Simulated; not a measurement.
Relaxation of C3H9Ge (intended: SMILES C[C](C)[GeH3]; torsions set: C1-C2-C3-H8 = 60 deg, C1-C2-Ge4-H11 = -60 deg). Method: B3LYP (VWN5)/def2-TZVP, unrestricted.

Input:
```yaml
crystal:
  periodic: [false, false, false]
  atoms:
    - { symbol: C, position_ang: [-0.4384, 1.5071, -0.0088] }
    - { symbol: C, position_ang: [-0.1403, 0.0534, -0.018] }
    - { symbol: C, position_ang: [-1.2892, -0.8835, 0.1118] }
    - { symbol: Ge, position_ang: [1.6618, -0.6071, -0.1145] }
    - { symbol: H, position_ang: [-1.2066, 1.7607, -0.7431] }
    - { symbol: H, position_ang: [-0.8248, 1.826, 0.9648] }
    - { symbol: H, position_ang: [0.4545, 2.0892, -0.2292] }
    - { symbol: H, position_ang: [-2.004, -0.751, -0.7037] }
    - { symbol: H, position_ang: [-0.9472, -1.9152, 0.1277] }
    - { symbol: H, position_ang: [-1.837, -0.7056, 1.0452] }
    - { symbol: H, position_ang: [2.3311, -0.1362, -1.3709] }
    - { symbol: H, position_ang: [2.5448, -0.1348, 1.0086] }
    - { symbol: H, position_ang: [1.6956, -2.1035, -0.0697] }
basis:
  gaussian: { orbitals: def2-TZVP }
hamiltonian:
  xc: b3lyp5
magnetization:
  spin_polarized: true
  initial_magnetization: 1
relax:
  f_tol: 0.004
  max_steps: 150
  escape_saddle: false
```

Output:

```
[...]
the calculation of the forces begins
reference -59771.11764952 eV, -2196.5480593012 hartree; 30, 29 occupied and 165, 166 virtual orbitals, 1325 factors
relax step  17: F+E_penalty+E_count = -59771.11734968 eV  Δ(F+E_penalty+E_count) = -3.195e-4 eV  max|allowed force component| = 5.880e-2 eV/Å  Δτ_max = 0.0166 Å  (33 SCF iters, accepted)
these checks for a lower state are left out or cut short: starts, cluster_reference, orbital_swaps, neighbouring_geometries, increment
integrals: 0.12 GiB planned
1325 factors; their error is unknown
mean field: 1.44 GiB planned
mean field -59771.11759367 eV, -2196.5480572486 hartree, gradient 1.1e-5 eV, S^2 0.754836; 0 other end points of the search recorded, 0 dependent functions left out
the calculation of the forces begins
reference -59771.11789342 eV, -2196.5480682643 hartree; 30, 29 occupied and 165, 166 virtual orbitals, 1325 factors
relax step  18: F+E_penalty+E_count = -59771.11759367 eV  Δ(F+E_penalty+E_count) = -2.440e-4 eV  max|allowed force component| = 3.138e-2 eV/Å  Δτ_max = 0.0264 Å  (33 SCF iters, accepted)
these checks for a lower state are left out or cut short: starts, cluster_reference, orbital_swaps, neighbouring_geometries, increment
integrals: 0.12 GiB planned
1325 factors; their error is unknown
mean field: 1.44 GiB planned
mean field -59771.11775543 eV, -2196.5480631933 hartree, gradient 1.2e-5 eV, S^2 0.754828; 0 other end points of the search recorded, 0 dependent functions left out
the calculation of the forces begins
reference -59771.11805516 eV, -2196.5480742083 hartree; 30, 29 occupied and 165, 166 virtual orbitals, 1325 factors
relax step  19: F+E_penalty+E_count = -59771.11775543 eV  Δ(F+E_penalty+E_count) = -1.618e-4 eV  max|allowed force component| = 1.205e-2 eV/Å  Δτ_max = 0.0527 Å  (32 SCF iters, accepted)
these checks for a lower state are left out or cut short: starts, cluster_reference, orbital_swaps, neighbouring_geometries, increment
integrals: 0.12 GiB planned
1325 factors; their error is unknown
mean field: 1.44 GiB planned
mean field -59771.11781748 eV, -2196.5480654734 hartree, gradient 1.1e-5 eV, S^2 0.754828; 0 other end points of the search recorded, 0 dependent functions left out
the calculation of the forces begins
reference -59771.11811723 eV, -2196.5480764892 hartree; 30, 29 occupied and 165, 166 virtual orbitals, 1325 factors
relax step  20: F+E_penalty+E_count = -59771.11781748 eV  Δ(F+E_penalty+E_count) = -6.205e-5 eV  max|allowed force component| = 1.057e-2 eV/Å  Δτ_max = 0.0244 Å  (33 SCF iters, accepted)
these checks for a lower state are left out or cut short: starts, cluster_reference, orbital_swaps, neighbouring_geometries, increment
integrals: 0.12 GiB planned
1325 factors; their error is unknown
mean field: 1.44 GiB planned
mean field -59771.11785471 eV, -2196.5480668419 hartree, gradient 1.1e-5 eV, S^2 0.754825; 0 other end points of the search recorded, 0 dependent functions left out
the calculation of the forces begins
reference -59771.11815450 eV, -2196.5480778590 hartree; 30, 29 occupied and 165, 166 virtual orbitals, 1325 factors
relax step  21: F+E_penalty+E_count = -59771.11785471 eV  Δ(F+E_penalty+E_count) = -3.724e-5 eV  max|allowed force component| = 1.421e-2 eV/Å  Δτ_max = 0.0169 Å  (33 SCF iters, accepted)
these checks for a lower state are left out or cut short: starts, cluster_reference, orbital_swaps, neighbouring_geometries, increment
integrals: 0.12 GiB planned
1325 factors; their error is unknown
mean field: 1.44 GiB planned
mean field evaluation 160: about -59770.9237 eV, gradient 1.3e-3 eV
mean field -59771.11789293 eV, -2196.5480682462 hartree, gradient 1.1e-5 eV, S^2 0.754825; 0 other end points of the search recorded, 0 dependent functions left out
the calculation of the forces begins
reference -59771.11819278 eV, -2196.5480792657 hartree; 30, 29 occupied and 165, 166 virtual orbitals, 1325 factors
relax step  22: F+E_penalty+E_count = -59771.11789293 eV  Δ(F+E_penalty+E_count) = -3.821e-5 eV  max|allowed force component| = 1.171e-2 eV/Å  Δτ_max = 0.0151 Å  (33 SCF iters, accepted)
these checks for a lower state are left out or cut short: starts, cluster_reference, orbital_swaps, neighbouring_geometries, increment
integrals: 0.12 GiB planned
1325 factors; their error is unknown
mean field: 1.44 GiB planned
mean field -59771.11793662 eV, -2196.5480698521 hartree, gradient 1.1e-5 eV, S^2 0.754829; 0 other end points of the search recorded, 0 dependent functions left out
the calculation of the forces begins
reference -59771.11823669 eV, -2196.5480808794 hartree; 30, 29 occupied and 165, 166 virtual orbitals, 1325 factors
relax step  23: F+E_penalty+E_count = -59771.11793662 eV  Δ(F+E_penalty+E_count) = -4.370e-5 eV  max|allowed force component| = 9.749e-3 eV/Å  Δτ_max = 0.0248 Å  (33 SCF iters, accepted)
these checks for a lower state are left out or cut short: starts, cluster_reference, orbital_swaps, neighbouring_geometries, increment
integrals: 0.12 GiB planned
1325 factors; their error is unknown
mean field: 1.44 GiB planned
mean field -59771.11794533 eV, -2196.5480701718 hartree, gradient 1.4e-5 eV, S^2 0.754830; 0 other end points of the search recorded, 0 dependent functions left out
the calculation of the forces begins
reference -59771.11824543 eV, -2196.5480812005 hartree; 30, 29 occupied and 165, 166 virtual orbitals, 1325 factors
relax step  24: F+E_penalty+E_count = -59771.11794533 eV  Δ(F+E_penalty+E_count) = -8.701e-6 eV  max|allowed force component| = 1.080e-2 eV/Å  Δτ_max = 0.0054 Å  (25 SCF iters, accepted)
these checks for a lower state are left out or cut short: starts, cluster_reference, orbital_swaps, neighbouring_geometries, increment
integrals: 0.12 GiB planned
1325 factors; their error is unknown
mean field: 1.44 GiB planned
mean field -59771.11794929 eV, -2196.5480703175 hartree, gradient 1.4e-5 eV, S^2 0.754831; 0 other end points of the search recorded, 0 dependent functions left out
the calculation of the forces begins
reference -59771.11824941 eV, -2196.5480813467 hartree; 30, 29 occupied and 165, 166 virtual orbitals, 1325 factors
relax step  25: F+E_penalty+E_count = -59771.11794929 eV  Δ(F+E_penalty+E_count) = -3.965e-6 eV  max|allowed force component| = 6.178e-3 eV/Å  Δτ_max = 0.0033 Å  (25 SCF iters, accepted)
these checks for a lower state are left out or cut short: starts, cluster_reference, orbital_swaps, neighbouring_geometries, increment
integrals: 0.12 GiB planned
1325 factors; their error is unknown
mean field: 1.44 GiB planned
mean field -59771.11795106 eV, -2196.5480703826 hartree, gradient 1.6e-5 eV, S^2 0.754831; 0 other end points of the search recorded, 0 dependent functions left out
the calculation of the forces begins
reference -59771.11825118 eV, -2196.5480814118 hartree; 30, 29 occupied and 165, 166 virtual orbitals, 1325 factors
relax step  26: F+E_penalty+E_count = -59771.11795106 eV  Δ(F+E_penalty+E_count) = -1.771e-6 eV  max|allowed force component| = 2.554e-3 eV/Å  Δτ_max = 0.0013 Å  (24 SCF iters, accepted)
integrals: 0.12 GiB planned
1325 factors; their error is unknown
mean field: 1.44 GiB planned
mean field evaluation 192: about -59771.1180 eV, gradient 1.6e-5 eV
mean field -59771.11795106 eV, -2196.5480703826 hartree, gradient 1.6e-5 eV, S^2 0.754831; 1 other end points of the search recorded, 0 dependent functions left out
the calculation of the forces begins
reference -59771.11825118 eV, -2196.5480814118 hartree; 30, 29 occupied and 165, 166 virtual orbitals, 1325 factors
Total energy: -59771.11825118 eV, -2196.5480814118 hartree
Atom 0 at    -0.447411     1.493868    -0.179886 Å, force    -0.000973     0.001275     0.001572 eV/Å
Atom 1 at    -0.137665     0.036646    -0.063855 Å, force    -0.000504    -0.002554    -0.000694 eV/Å
Atom 2 at    -1.277689    -0.877767     0.248313 Å, force     0.001154     0.001332     0.000344 eV/Å
Atom 3 at     1.691015    -0.609338    -0.096745 Å, force     0.000635    -0.000187    -0.000250 eV/Å
Atom 4 at    -1.278578     1.667153    -0.876283 Å, force     0.000737     0.000200     0.000241 eV/Å
Atom 5 at    -0.771591     1.911501     0.785628 Å, force     0.000765    -0.000079    -0.001702 eV/Å
Atom 6 at     0.402720     2.087277    -0.520429 Å, force    -0.001256     0.000535     0.000216 eV/Å
Atom 7 at    -2.115610    -0.715110    -0.442448 Å, force     0.000182    -0.000131    -0.000113 eV/Å
Atom 8 at    -1.006023    -1.933589     0.200899 Å, force    -0.000372     0.000048     0.000300 eV/Å
Atom 9 at    -1.677253    -0.688361     1.256350 Å, force    -0.000064    -0.000250    -0.000517 eV/Å
Atom 10 at     2.546758     0.280565    -1.021690 Å, force    -0.000551    -0.000500     0.001078 eV/Å
Atom 11 at     2.346780    -0.585162     1.307263 Å, force     0.000469     0.000263    -0.000384 eV/Å
Atom 12 at     1.724846    -2.068182    -0.596917 Å, force    -0.000222     0.000049    -0.000091 eV/Å
Dipole moment:    -0.201450     0.074873     0.024092 e Å
```

Vibrations at the relaxed geometry, end of the output:

```
Atom 5 at    -0.771591     1.911501     0.785628 Å, force     0.000861    -0.000073    -0.001619 eV/Å
Atom 6 at     0.402720     2.087277    -0.520429 Å, force    -0.001262     0.000525     0.000163 eV/Å
Atom 7 at    -2.115610    -0.715110    -0.442448 Å, force     0.000155    -0.000134    -0.000070 eV/Å
Atom 8 at    -1.006023    -1.933589     0.200899 Å, force    -0.000351     0.000032     0.000308 eV/Å
Atom 9 at    -1.677253    -0.688361     1.256350 Å, force    -0.000105    -0.000215    -0.000544 eV/Å
Atom 10 at     2.546758     0.280565    -1.021690 Å, force    -0.000506    -0.000473     0.001092 eV/Å
Atom 11 at     2.346780    -0.585162     1.307263 Å, force     0.000541     0.000231    -0.000402 eV/Å
Atom 12 at     1.724846    -2.068182    -0.596917 Å, force    -0.000214     0.000038    -0.000076 eV/Å
Dipole moment:    -0.201451     0.074868     0.024093 e Å
Vibrations: 50.63 93.49 117.86 226.20 251.45 294.70 517.45 551.11 579.82 839.23 870.36 886.33 944.05 945.24 976.27 1010.29 1213.88 1218.16 1392.87 1409.34 1465.38 1470.78 1480.04 1491.16 2069.56 2112.27 2118.74 2952.04 2956.93 2994.58 2995.86 3082.51 3083.37 cm⁻¹, zero-point energy 2.768687 eV
```

Outcome: the intended bonds are there; minimum. <S²> = 0.75. Bonds are judged by distance (1.2 times the sum of covalent radii, 1.32 for bridging hydrogen, 1.5 where pieces are held stiffly; atoms across a flat four-ring of two O, N, S or halogen bridges, and doubly bridged s-block atoms, are not joined).
